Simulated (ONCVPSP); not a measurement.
# Scattering properties, ONCV potential for Fm

| Item | Value |
| --- | --- |
| Element | Fm (Z = 100) |
| Generator | ONCVPSP 4.0.1 |
| Type | optimised norm-conserving Vanderbilt (ONCV) |
| Functional | PBE |
| Relativity | scalar-relativistic |
| Frozen core | [Xe] 4f14 5d10 |
| Valence charge | 22 |
| Reference configuration | 5f12 6s2 6p6 6d1 7s1 |
| Partial waves | 6s+7s: rc 1.85 bohr, ncon 4, nbas 8, qcut 5.1 1/bohr, 2 projectors; 6p: rc 1.60 bohr, ncon 5, nbas 8, qcut 5 1/bohr, 2 projectors, debl 0.5 Ha; 6d: rc 4.00 bohr, ncon 3, nbas 7, qcut 4.4 1/bohr, 3 projectors, debl 1.1 Ha; 5f: rc 1.50 bohr, ncon 4, nbas 8, qcut 10.3 1/bohr, 1 projector |
| Local potential | polynomial inside 1.05 bohr (lpopt 4, dvloc0 0 Ha) |
| Core correction | polynomial model core, fcfact 0.35 |

In the p channel the program set the typed energies aside and used -0.920, 0.250 Ha.

The phase is arctan(r·R′/R) of the radial function R(r), unwrapped; energies in Ha, scanned from -4 to 5 Ha. A pole is an energy at which the radial function vanishes at the test radius. The pseudo phase is shifted by a multiple of π to meet the all-electron one at the reference energy, and phase errors are pseudo minus all-electron; the curves can meet again beyond the range given. Levels narrower than the energy grid can be missing from the lists of poles. Where the grid stepped over a known ghost or core level, its pole and its step of π were put in at the level’s energy.

```tsv
channel	radius (bohr)	reference energy (Ha)	poles, all-electron	poles, pseudo	unbroken range about the reference energy with phases within 0.05 rad	phase error 1 Ha above the reference energy (rad)
s	1.88	-0.16	-1.70	-1.70, -1.30	above -1.3	+0.001
p	1.63	-0.92	1.62	1.62, 3.95	below 3.5	+0.000
d	4.07	-0.03	0.13, 1.41, 3.56	0.13, 1.41, 3.60	below 4.5	-0.001
f	1.53	-0.19	0.56	0.58	below 2.3	+0.007
```

Note: ghosts flagged at negative energy: s at -35.4 eV; GHOST(+) flagged for d at 27.1 eV, p at 107.8 eV. A true bound ghost makes a file unfit for plane-wave use.

Phases in the f channel:

```csv
E (Ha),all-electron,pseudo
-3.98,1.273,1.274
-3.74,1.260,1.261
-3.50,1.245,1.247
-3.26,1.227,1.230
-3.02,1.207,1.210
-2.78,1.183,1.186
-2.54,1.153,1.157
-2.30,1.116,1.120
-2.06,1.067,1.073
-1.82,1.001,1.008
-1.58,0.905,0.913
-1.34,0.756,0.766
-1.10,0.501,0.514
-0.86,0.058,0.072
-0.62,-0.526,-0.520
-0.38,-0.978,-0.977
-0.14,-1.240,-1.240
0.10,-1.397,-1.396
0.34,-1.501,-1.498
0.58,-1.577,-1.572
0.82,-1.637,-1.629
1.06,-1.688,-1.678
1.30,-1.735,-1.721
1.54,-1.781,-1.762
1.78,-1.828,-1.802
2.02,-1.879,-1.845
2.26,-1.937,-1.890
2.50,-2.005,-1.940
2.74,-2.089,-1.999
2.98,-2.197,-2.069
3.22,-2.342,-2.156
3.46,-2.541,-2.267
3.70,-2.806,-2.411
3.94,-3.130,-2.600
4.18,-3.460,-2.841
4.42,-3.738,-3.123
4.66,-3.946,-3.409
4.90,-4.097,-3.661
```

Time and hardware: the ONCVPSP run behind this took 9.2 s (wall time) on one thread (processor not recorded).
